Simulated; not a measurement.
Reactions of CH$_{9}$BGeSi (`[BH2][GeH]([CH3])[SiH3]`).

Gas-phase electronic energies from the program, PBE0-D4/def2-TZVP geometries. CCSD(T)/CBS adds triple-zeta CCSD(T) − MP2 to the extrapolated MP2 energy (def2 sets, frozen cores). This one scheme is used for every species. Double bonds are as drawn, so ΔE can hold a change between cis and trans. Functionals use def2-TZVPP. Open shells (•) are unrestricted, without spin–orbit coupling. def2 core potentials past Kr. For Br, Ge, In outer-core shells are correlated without core-valence functions, which leaves a few kJ/mol of doubt a bond. Scalar relativity is left out up to krypton. One conformer a species, not always the lowest.

```tsv
reaction	ωB97X-V (kcal/mol)	HF/CBS(def2) (kcal/mol)	CCSD(T)/CBS(def2) (kcal/mol)
`[BH2][GeH]([CH3])[SiH3]` + `C[SiH2]OP` → `[CH3][GeH]([SiH3])[PH2]` + `BO[SiH2]C`	-45.0	-44.3	-45.3
`[BH2][GeH]([CH3])[SiH3]` + PH₃ → `[CH3][GeH]([SiH3])[PH2]` + BH₃	-7.5	-8.8	-7.2
`[BH2][GeH]([CH3])[SiH3]` + `OB(O)S` → `OB(S)O[SiH3]` + `[BH2][GeH2][CH3]`	-15.4	-22.4	-15.0
`[BH2][GeH]([CH3])[SiH3]` → `[BH2]`• + `[CH3][GeH][SiH3]`•	85.4	57.6	85.5
`[BH2][GeH]([CH3])[SiH3]` + `C/N=C/N[SiH3]` → `[SiH3]/N=C\N[SiH3]` + `[BH2][GeH]([CH3])[CH3]`	-11.6	-14.9	-12.2
`[BH2][GeH]([CH3])[SiH3]` + `[OH][In]([Cl])[O][SiH3]` → `[SiH3][O][In]([Cl])[O][SiH3]` + `[BH2][GeH2][CH3]`	-18.6	-28.0	-18.2
`[BH2][GeH]([CH3])[SiH3]` + CH₃OH → `C[O][GeH]([CH3])[SiH3]` + BH₃	-8.3	-12.0	-6.6
`[BH2][GeH]([CH3])[SiH3]` → `B[CH]([SiH3])[GeH3]`	-6.0	-6.5	-5.9
`[BH2][GeH]([CH3])[SiH3]` + `NBCBr` → `CNBCBr` + `[BH2][GeH2][SiH3]`	15.3	13.8	16.3
`[BH2][GeH]([CH3])[SiH3]` → `[BH2][GeH2][SiH3]` + `[CH2]` (triplet)	112.0	73.4	110.4
```

Largest T1 diagnostic: 0.015, for `[OH][In]([Cl])[O][SiH3]`.

Wall-clock times of runs on species here (3 to 15 atoms): PBE0-D4/def2-TZVPP single point (23 runs), 0.45 to 18 s each on 2 to 4 threads; CCSD(T)/def2-TZVPP single point (23 runs), 0.85 s to 7.2 min each on 2 to 4 threads, plus one NVIDIA H100 GPU for 2 of the runs. They ran on various AMD EPYC, Arm Neoverse and Intel Xeon processors (where recorded). Some hosts and some GPUs were shared, and the program was a development build.
